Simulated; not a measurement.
The holmium ion Ho37+, configuration [Ar] 3d10 4s2 (the NIST ground configuration).

Method: Dirac Kohn-Sham, PBE, spin-unpolarised, spherical densities, finite nucleus; Fermi nuclear charge, rms radius 5.2022 fm; computed with a radial shooting solver on a logarithmic mesh with Libxc functionals.

Energy parts (Ry):
| part | energy |
|---|---|
| total | -23613.8746 |
| kinetic | 26119.2606 |
| electron-nucleus | -54428.3657 |
| Hartree | 5121.4846 |
| exchange-correlation | -426.2542 |

Orbitals (lengths in bohr, moments of r in powers of bohr; <r^-3> diverges for s and p1/2):
| orbital | occ. | eigenvalue (Ry) | <r^2> | <r^-3> |
|---|---|---|---|---|
| 1s1/2 | 2 | -4192.105 | 0.0005882 | - |
| 2s1/2 | 2 | -797.2148 | 0.009074 | - |
| 2p1/2 | 2 | -765.0091 | 0.006551 | - |
| 2p3/2 | 4 | -701.7541 | 0.007763 | 11640 |
| 3s1/2 | 2 | -262.3828 | 0.05819 | - |
| 3p1/2 | 2 | -248.4680 | 0.05364 | - |
| 3p3/2 | 4 | -234.7261 | 0.05988 | 2629 |
| 3d3/2 | 4 | -211.3029 | 0.04664 | 449.1 |
| 3d5/2 | 6 | -208.2492 | 0.04834 | 394.7 |
| 4s1/2 | 2 | -125.3671 | 0.2314 | - |
| 4p1/2 | 0 | -119.5397 | 0.2302 | - |
| 4p3/2 | 0 | -115.0891 | 0.2486 | 868.8 |
| 4d3/2 | 0 | -105.7039 | 0.2388 | 145.4 |
| 4d5/2 | 0 | -104.7227 | 0.2440 | 127.3 |
| 4f5/2 | 0 | -94.38886 | 0.2056 | 31.39 |
| 4f7/2 | 0 | -94.12280 | 0.2074 | 30.58 |
| 5s1/2 | 0 | -73.65335 | 0.6491 | - |

The highest occupied level is 4s1/2 at -1705.7 eV. For comparison, the ionisation energy in NIST's Atomic Spectra Database is 1719 eV (theoretical). In exact Kohn-Sham theory the highest level is minus the ionisation energy, but local and semilocal functionals leave it too shallow, through self-interaction and a potential that decays too fast; potentials with the right tail come closer.

Cost: the run behind this took 0.1 s on one thread (processor not recorded).
